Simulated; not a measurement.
System: SnBrCl, charge 0, singlet. SnBrCl (SMILES [Sn]([Br])[Cl]).
B3LYP-D3(BJ)/def2-TZVP minimum from the program:
```
Sn
Cl 1 2.3885
Br 1 2.5455 2 99.30
```

Wanted: atomisation energy (electronic, to ground-state atoms), in kJ/mol. Radicals and triplets start from unrestricted determinants; spin-orbit coupling is neglected. Cores are frozen in correlated methods (noble-gas shells, and filled d and f shells in the p block). Past Kr the def2 sets carry scalar-relativistic core potentials. CBS(X,Y): correlation extrapolated as X^-3, Hartree-Fock from the larger set. A bracket is a step between two methods taken in the basis named. Spin-orbit terms, left out, reach several kcal/mol for Br and I, and more for heavier atoms.

CCSD(T)/CBS(def2-TZVPP,def2-QZVPP) + [CCSDT(Q) - CCSD(T)]/def2-TZVPP gives 741.4 kJ/mol.

Q: How far off this value is PBE/def2-TZVPD, in which direction, and how far these levels: r2SCAN/def2-TZVPD, B3LYP/def2-TZVPD, PBE0/def2-TZVPD, wB97M-V/def2-TZVPD, B2PLYP/def2-TZVPD, CCSD(T)/CBS(def2-TZVPP,def2-QZVPP)?

A: PBE gives 763.1 kJ/mol, 21.7 kJ/mol above it. Differences of the others: r2SCAN/def2-TZVPD 12.4; B3LYP/def2-TZVPD -22.5; PBE0/def2-TZVPD -6.2; wB97M-V/def2-TZVPD -10.1; B2PLYP/def2-TZVPD -20.0; CCSD(T)/CBS(def2-TZVPP,def2-QZVPP) -0.8 kJ/mol.
